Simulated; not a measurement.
## Counterpoise correction, worked out

The pair of N₂ (SMILES N#N, atoms 1–2) and C₄H₂O₃ (SMILES O=C1C=CC(=O)O1, atoms 3–11), both closed shells, in one local arrangement (a lower one may exist), relaxed at PBE0-D4/def2-TZVP:

N1  (0.147, -0.989, -3.429)
N2  (0.963, -1.226, -4.110)
O3  (1.778, -0.297, -0.632)
C4  (0.914, -0.022, 0.134)
C5  (-0.556, 0.006, -0.066)
C6  (-1.115, 0.375, 1.079)
C7  (-0.033, 0.602, 2.067)
O8  (-0.100, 0.939, 3.202)
O9  (1.168, 0.346, 1.438)
H10  (-1.009, -0.245, -1.013)
H11  (-2.157, 0.510, 1.329)
(Å)

Basis: def2-TZVPPD; cores frozen in the correlated methods.

MP2 total energies in eV:

| system | geometry | basis functions | energy |
| --- | --- | --- | --- |
| pair | pair | all | -13280.12618 |
| N₂ | as in the pair | all (partner as ghosts) | -2975.88166 |
| C₄H₂O₃ | as in the pair | all (partner as ghosts) | -10304.18909 |
| N₂ | as in the pair | its own | -2975.86967 |
| C₄H₂O₃ | as in the pair | its own | -10304.18426 |
| N₂ | free (PBE0-D4 minimum) | its own | -2975.87102 |
| C₄H₂O₃ | free (PBE0-D4 minimum) | its own | -10304.18380 |

Problem. Work out the interaction energy with and without the counterpoise correction, the superposition error, and the binding energy from the relaxed fragments.

Solution. Without correction: -13280.12618 − (-2975.86967) − (-10304.18426) = -0.07225 eV.
With correction (each fragment in the whole basis): -13280.12618 − (-2975.88166) − (-10304.18909) = -0.05543 eV = -1.28 kcal/mol.
The superposition error is the difference, 0.01682 eV, 23 % of the uncorrected value: each fragment borrows its partner's functions.
Deformation from the free shapes: 0.00135 eV for N₂ and -0.00046 eV for C₄H₂O₃ (a small negative value is possible, since the free shapes are minima of another method).
Binding energy from relaxed fragments: -0.05543 + 0.00135 + (-0.00046) = -0.05454 eV = -1.26 kcal/mol (electronic, without zero-point energy; negative means bound). For comparison, the corrected interaction energy by CCSD(T) at an estimated basis limit (MP2 extrapolated from triple and quadruple zeta, plus CCSD(T) − MP2 in triple zeta) is -0.053 eV.

The T1 diagnostic stays at or below 0.017. The restricted Hartree–Fock reference is unstable towards an unrestricted one at one or more of these structures.

For scale, one of the runs: CCSD(T)/def2-TZVPPD, 376 basis functions (an equivalent command: `dft run in.yaml --threads 3 --backend cuda`). Time: 13 s of wall clock on 3 CPU threads and a share of one NVIDIA H100; the host was shared. Peak host memory: 1.5 GiB.
